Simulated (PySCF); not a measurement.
Precursor series Mo NH2-CH3. Isolated molecules, 0 K electronic values unless said otherwise. One relaxed conformer stands for each flexible species; it need not be the lowest.

The HOMO–LUMO gap from two functionals at the same geometries (BP86-D3(BJ)/def2-SVP), both in PySCF: PBE-D3(BJ)/def2-TZVP and TPSSh-D3(BJ)/def2-TZVP. 

```tsv
species	PBE-D3(BJ)/def2-TZVP (eV)
0 of 6 NH2 replaced by CH3 ([Mo(NH2)6])	2.46
1 of 6 NH2 replaced by CH3 ([Mo(NH2)5(CH3)])	2.48
2 of 6 NH2 replaced by CH3	2.38
3 of 6 NH2 replaced by CH3	2.28
4 of 6 NH2 replaced by CH3	2.15
6 of 6 NH2 replaced by CH3	2.81
```

### Question
What does TPSSh-D3(BJ)/def2-TZVP give for each?

### Answer

- 0 of 6 NH2 replaced by CH3 ([Mo(NH2)6]): 3.26
- 1 of 6 NH2 replaced by CH3 ([Mo(NH2)5(CH3)]): 3.34
- 2 of 6 NH2 replaced by CH3: 3.24
- 3 of 6 NH2 replaced by CH3: 3.22
- 4 of 6 NH2 replaced by CH3: 3.11
- 6 of 6 NH2 replaced by CH3: 3.76
Over these rows, drawn at random from the members with no instability flagged (it was tested for open shells, ions and some series alone), PBE minus TPSSh-D3(BJ): mean -0.89 eV, from -0.95 eV to -0.80 eV.
